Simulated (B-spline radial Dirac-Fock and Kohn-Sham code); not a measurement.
# Elastic scattering of 1.5 keV electrons by atomic californium

Level of theory: relativistic (Dirac) partial waves in the static field of the Dirac-Fock atom with Furness-McCarthy exchange, without polarisation or absorption potentials; a radial atomic solver.

The run's input, task.json:

```json
{"items": [{
  "Z": 98,
  "q": 0,
  "cfg": [[1, 0, 2], [2, 0, 2], [2, 1, 6], [3, 0, 2], [3, 1, 6], [3, 2, 10], [4, 0, 2], [4, 1, 6], [4, 2, 10], [4, 3, 14], [5, 0, 2], [5, 1, 6], [5, 2, 10], [5, 3, 10], [6, 0, 2], [6, 1, 6], [7, 0, 2]],
  "A": 251,
  "rrms": 5.8435,
  "do": "elastic",
  "energies": [[1500, 0]],
  "theta": [0, 1, 2, 3, 5, 7, 10, 15, 20, 25, 30, 40, 50, 60, 70, 80, 90, 100, 110, 120, 130, 140, 150, 160, 170, 180]
}]}
```

Command: `python xray2_run.py task.json out`

```csv
θ (°),dσ/dΩ (a₀²/sr),Sherman function
0,333,0.000
1,306,0.000
2,243,0.000
3,174,0.000
5,81.1,0.000
7,40.3,-0.001
10,16.3,-0.003
15,4.78,-0.008
20,2.17,-0.007
25,1.25,0.010
30,0.816,0.038
40,0.415,0.049
50,0.203,-0.075
60,0.116,-0.200
70,0.137,0.022
80,0.145,0.199
90,0.0684,0.376
100,0.00647,-0.234
110,0.0778,-0.315
120,0.204,-0.121
130,0.197,-0.051
140,0.0544,-0.034
150,0.0329,-0.271
160,0.341,-0.058
170,0.818,-0.021
180,1.05,0.000
```

The total elastic cross section is 10.5 a₀², the first transport cross section 2.01 a₀² and the second, weighted with (3/2) sin²θ, 1.98 a₀². The mean deflection is ⟨1 − cos θ⟩ = 0.191, and 7.9 % of the collisions scatter beyond 90°.

On this grid of angles the cross section has minima near 60°, 100°, 150°, from interference among the few low partial waves with large phase shifts.

Values without a named source are computed, but for edge energies of neutral atoms, which are taken from tables.
